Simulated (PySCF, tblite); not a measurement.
Isomers of C7H12NPSi, one GFN2-xTB conformer each. Single-point energies are computed at PBE0/pcSseg-1 (PySCF, gas phase, no added dispersion term), electronic only.

Question: Rank them by PBE0/pcSseg-1 energy, lowest first (kcal/mol).
A. `C[Si](C)(C)c1cncpc1`
B. `C[Si](C)(C)c1ncccp1`
C. `[CH3:1][SiH2:2][P:3]([CH3:4])[c:5]1[cH:6][cH:7][cH:8][n:9][cH:10]1` with C1–Si2–P3–C4 -68°, Si2–P3–C5–C6 -72°
D. `C[Si](C)(c1ccpcn1)C`
E. `[CH3:1][N:2]([SiH2:3][PH2:4])[c:5]1[cH:6][cH:7][cH:8][cH:9][cH:10]1` with C1–N2–Si3–P4 -152°, N2–Si3–P4–H -115° and 153°, C1–N2–C5–C6 27°
F. `C[Si](C)(C)c1cpccn1`

Answer: F (0.0), A (0.7), B (0.9), D (1.2), C (6.0), E (6.9).

As drawn, the lowest has an Si–C bond, which the highest lacks. Neighbours under 2.5 kcal/mol apart (C[Si](C)(C)c1cpccn1 and C[Si](C)(C)c1cncpc1; C[Si](C)(C)c1cncpc1 and C[Si](C)(C)c1ncccp1; C[Si](C)(C)c1ncccp1 and C[Si](C)(C)c1ccpcn1; C[SiH2]P(C)c1cccnc1 and CN([SiH2]P)c1ccccc1) can change places with a better method, another conformer or zero-point energy. GFN2-xTB itself gives, in the same order: 47.8, 47.2, 49.1, 48.4, 24.0, 0.0. GFN2-xTB puts CN([SiH2]P)c1ccccc1 lowest instead; measured from each level's own lowest isomer, the values differ by up to 48.2 kcal/mol (C[Si](C)(C)c1ncccp1: 49.1 against 0.9).

Q: Which frontier levels, dipoles and rotational constants go with these structures?

A: 
```tsv
SMILES	HOMO (eV, PBE0/pcSseg-1)	LUMO (eV)	dipole (D)	A, B, C (MHz)
C[Si](C)(C)c1cpccn1	-6.97	-2.01	0.31	1766, 605.7, 528.6
C[Si](C)(C)c1cncpc1	-6.95	-1.80	2.48	1759, 595.8, 521.4
C[Si](C)(C)c1ncccp1	-6.59	-1.83	1.29	1675, 685.6, 577.9
C[Si](C)(C)c1ccpcn1	-6.80	-1.93	1.71	1950, 560.8, 508.1
C[SiH2]P(C)c1cccnc1	-6.47	-0.86	2.05	2025, 576.5, 503.3
CN([SiH2]P)c1ccccc1	-5.95	-0.25	1.40	1454, 755.4, 547.8
```

Q: What happens when harmonic zero-point energies from GFN2-xTB frequencies are added?

A: 
```
             SMILES  ZPE (kcal/mol)  electronic (kcal/mol)  with ZPE (kcal/mol)
C[Si](C)(C)c1cpccn1           107.0                    0.0                  0.0
C[Si](C)(C)c1cncpc1           107.3                    0.7                  1.0
C[Si](C)(C)c1ncccp1           106.9                    0.9                  0.9
C[Si](C)(C)c1ccpcn1           107.1                    1.2                  1.3
C[SiH2]P(C)c1cccnc1           104.8                    6.0                  3.8
CN([SiH2]P)c1ccccc1           104.0                    6.9                  3.9
```

The zero-point energies span 3.3 kcal/mol. The lowest isomer stays, but the order above it changes.

Q: As an exercise, what shares would exp(−E/RT) give at 2000 K from these electronic energies alone (no entropy, no degeneracies)?

A: RT = 3.974 kcal/mol: C[Si](C)(C)c1cpccn1 26.6 %, C[Si](C)(C)c1cncpc1 22.1 %, C[Si](C)(C)c1ncccp1 21.1 %, C[Si](C)(C)c1ccpcn1 19.6 %, C[SiH2]P(C)c1cccnc1 5.9 %, CN([SiH2]P)c1ccccc1 4.6 %.

Wall times with 22 atoms in the input, where recorded: PBE0/pcSseg-1 NMR shielding in PySCF (6 runs), 34 s to 2 min each. They ran on one thread of various AMD EPYC, Arm Neoverse and Intel Xeon processors (where recorded). The times give a sense of scale. Some hosts were shared, so the times are rough.
